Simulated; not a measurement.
`[CH3][W]([NH2])(=[O])=[S]` and `[NH2][W]([NH2])(=[O])=[S]` differ in one atom or group.

PBE0-D4/def2-TZVP geometries, multiplicity 1. Each molecule was computed in one conformer, which needn't be the lowest.

Elements past krypton have def2 core potentials.

```json
{"property": "HOMO energy (B3LYP/def2-TZVPP) / eV", "`[CH3][W]([NH2])(=[O])=[S]`": "-7.14"}
{"property": "LUMO energy (PBE0/def2-TZVPP) / eV", "`[CH3][W]([NH2])(=[O])=[S]`": "-2.08"}
{"property": "zero-point energy (PBE0-D4/def2-TZVP) / kJ/mol", "`[CH3][W]([NH2])(=[O])=[S]`": "174.4"}
{"property": "LUMO energy (ωB97M-V/def2-TZVPP) / eV", "`[CH3][W]([NH2])(=[O])=[S]`": "-0.04"}
{"property": "HOMO–LUMO gap (ωB97M-V/def2-TZVPP) / eV", "`[CH3][W]([NH2])(=[O])=[S]`": "9.48"}
{"property": "size of the dipole moment (B3LYP/def2-TZVPP) / D", "`[CH3][W]([NH2])(=[O])=[S]`": "4.22"}
```

(1) Give the same properties after the change, and the shifts. (Estimate.)

## Answers

(1) The program gave:
| property | `[NH2][W]([NH2])(=[O])=[S]` | shift |
| --- | --- | --- |
| HOMO energy (B3LYP/def2-TZVPP) / eV | -7.05 | 0.09 |
| LUMO energy (PBE0/def2-TZVPP) / eV | -1.96 | 0.12 |
| zero-point energy (PBE0-D4/def2-TZVP) / kJ/mol | 146.3 | -28.1 |
| LUMO energy (ωB97M-V/def2-TZVPP) / eV | 0.09 | 0.13 |
| HOMO–LUMO gap (ωB97M-V/def2-TZVPP) / eV | 9.52 | 0.04 |
| size of the dipole moment (B3LYP/def2-TZVPP) / D | 4.34 | 0.12 |

The zero-point energy changes by -28.1 kJ/mol with -3 modes. Dipoles are sizes alone; their direction can turn.

B3LYP here is the variant with VWN-RPA as its local correlation; programs differ in this.

Positive LUMOs are unbound, so they and the gaps depend on the basis.

Wall-clock times of runs on species here (9 to 10 atoms): PBE0-D4/def2-TZVPP single point (2 runs), 3 to 3.3 s each; B97M-V/def2-TZVPP single point (2 runs), 9.5 s each; wB97M-V/def2-TZVPP single point (2 runs), 13 to 14 s each; PBE0-D4/def2-TZVP relaxation (2 runs), 25 to 27 s each; PBE0-D4/def2-TZVP vibrational analysis (2 runs), 2.2 to 2.4 min each. They ran on 4 threads of Arm Neoverse V2. The hosts were shared, and the program was a development build.
